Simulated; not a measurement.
The numbers below are computed, except where a source is named.
Q: The thorium ion Th+, configuration [Hg] 6p4 6d1 7s2 7d2 (not the ground configuration). Level of theory: scalar-relativistic Kohn-Sham, AM05, spin-polarised, spherical densities, finite nucleus; open shells are filled with parallel spins first (spin-orbit coupling, left out, can overturn this in heavy ions); Fermi nuclear charge, rms radius 5.7848 fm (a radial shooting solver on a logarithmic mesh with Libxc functionals). Some entries of the table are withheld. Estimate them.

orbital  occ.  eigenvalue (hartree)  <1/r> (bohr^-1)  <r^2> (bohr^2)
1s up       1             -4037.129            117.8       0.0002789
1s down     1             -4037.126            117.8       0.0002789
2s up       1             -749.4559            27.76        0.004178
2s down     1             -749.4529            27.76        0.004178
2p up       3             -627.9800            23.48        0.003691
2p down     3             -627.9763            23.48        0.003691
3s up       1             -188.4551            10.25         0.02676
3s down     1             -188.4523            10.25         0.02676
3p up       3             -154.5197            9.041         0.02845
3p down     3             -154.5167            9.041         0.02845
3d up       5             -123.9373            8.412         0.02365
3d down     5             -123.9341            8.412         0.02365
4s up       1             -47.96120            4.468          0.1243
4s down     1             -47.95687            4.468          0.1243
4p up       3             -36.85656            3.952          0.1444
4p down     3             -36.85197            3.952          0.1444
4d up       5             -25.30544            3.570          0.1582
4d down     5             -25.30032            3.570          0.1582
4f up       7             -12.92964            3.221          0.1610
4f down     7             -12.92425            3.222          0.1609
5s up       1             -11.20419            1.998          0.5430
5s down     1             -11.19268            1.998          0.5429
5p up       3              -7.80657            1.728          0.6900
5p down     3              -7.79513            1.728          0.6890
5d up       5              -4.14133            1.424          0.9746
5d down     5              -4.12421            1.428          0.9667
6s up       1              -2.44735           0.8744             (1)
6s down     1              -2.37311           0.8840             (2)
6p up       3              -1.57172              (3)           3.552
6p down     1              -1.48253              (4)           3.570
6d up       1              -0.67913           0.5293           6.605
6d down     0              -0.60663           0.5102           7.066
7s up       1                   (5)           0.3952           11.80
7s down     1                   (6)           0.3871           11.97
7d up       2              -0.18161           0.2093           39.53

A: 
(1) 6s up <r^2> (bohr^2): 2.517
(2) 6s down <r^2> (bohr^2): 2.485
(3) 6p up <1/r> (bohr^-1): 0.7248
(4) 6p down <1/r> (bohr^-1): 0.7272
(5) 7s up eigenvalue (hartree): -0.59146
(6) 7s down eigenvalue (hartree): -0.55885

The run behind this needed 0.46 s on one thread (processor not recorded).
